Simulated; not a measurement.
Results of a calculation; reference values are marked as such.
No I, configuration [Rn] 5f13 6d1 7s1 7p1 (not the ground configuration).

Level of theory: scalar-relativistic Kohn-Sham, r2SCAN, spin-polarised, spherical densities, finite nucleus; open shells are filled with parallel spins first (spin-orbit coupling, left out, can overturn this in heavy ions); meta-GGA in the generalised Kohn-Sham scheme; Fermi nuclear charge, rms radius 5.9 fm (estimated from 0.836 A^(1/3) + 0.57 fm) (a radial shooting solver on a logarithmic mesh with Libxc functionals).

Energy parts (eV):
part                       energy
total                  -994459.23
kinetic                1229043.53
electron-nucleus      -2572145.12
Hartree                 364187.08
exchange-correlation    -15544.71

Orbitals (lengths in bohr, moments of r in powers of bohr):
orbital  occ.  eigenvalue (eV)      <r^2>       <r^4>
1s up       1        -150103.0  0.0001927   1.106e-07
1s down     1        -150103.0  0.0001927   1.106e-07
2s up       1        -29290.86   0.002837  0.00001432
2s down     1        -29290.84   0.002837  0.00001432
2p up       3        -23314.72   0.002707  0.00001475
2p down     3        -23314.70   0.002707  0.00001475
3s up       1        -7650.900    0.01822   0.0005031
3s down     1        -7650.670    0.01822   0.0005031
3p up       3        -6025.505    0.02051   0.0006589
3p down     3        -6025.256    0.02051   0.0006589
3d up       5        -4832.691    0.01728   0.0005190
3d down     5        -4832.490    0.01728   0.0005190
4s up       1        -2073.167    0.08232    0.009654
4s down     1        -2073.044    0.08233    0.009655
4p up       3        -1543.352    0.09914     0.01425
4p down     3        -1543.274    0.09915     0.01424
4d up       5        -1086.442     0.1072     0.01749
4d down     5        -1086.339     0.1072     0.01748
4f up       7        -631.1373     0.1006     0.01742
4f down     7        -630.9319     0.1006     0.01741
5s up       1        -485.8474     0.3349      0.1563
5s down     1        -485.2211     0.3346      0.1560
5p up       3        -316.1174     0.4341      0.2673
5p down     3        -315.2926     0.4336      0.2669
5d up       5        -157.7920     0.5809      0.5062
5d down     5        -156.8441     0.5805      0.5060
6s up       1         -71.7514      1.609       3.745
6s down     1         -70.9404      1.611       3.742
6p up       3         -32.1181      2.645       10.77
6p down     3         -31.2851      2.600       10.22
5f up       7         -13.3120      1.262       3.505
5f down     6         -12.3150      1.251       3.353
7s up       1          -6.8628      13.67       290.4
7s down     0          -4.1337      13.87       312.0
6d up       1          -3.0002      11.14       260.9
7p up       1          -2.2338      28.78        1332

The highest occupied level is 7p up at -2.234 eV. The configuration is held as typed, so some empty levels lie below it. The density falls to 0.001 e/bohr^3 at r = 5.30 bohr. Spin moment in Bohr magnetons: 4. The spin density at the nucleus is 363.6 e/bohr^3 (1s 1.4, 2s -0.8, 3s -9.8, 4s 14.7, 5s -32.8, 6s 16.4, 7s 374.4).

Run on one thread of a shared host, so times are rough (Intel(R) Xeon(R) Platinum 8259CL CPU @ 2.50GHz): 0.53 s of CPU time, 0.53 s wall, 13 iterations on 2440 mesh points.
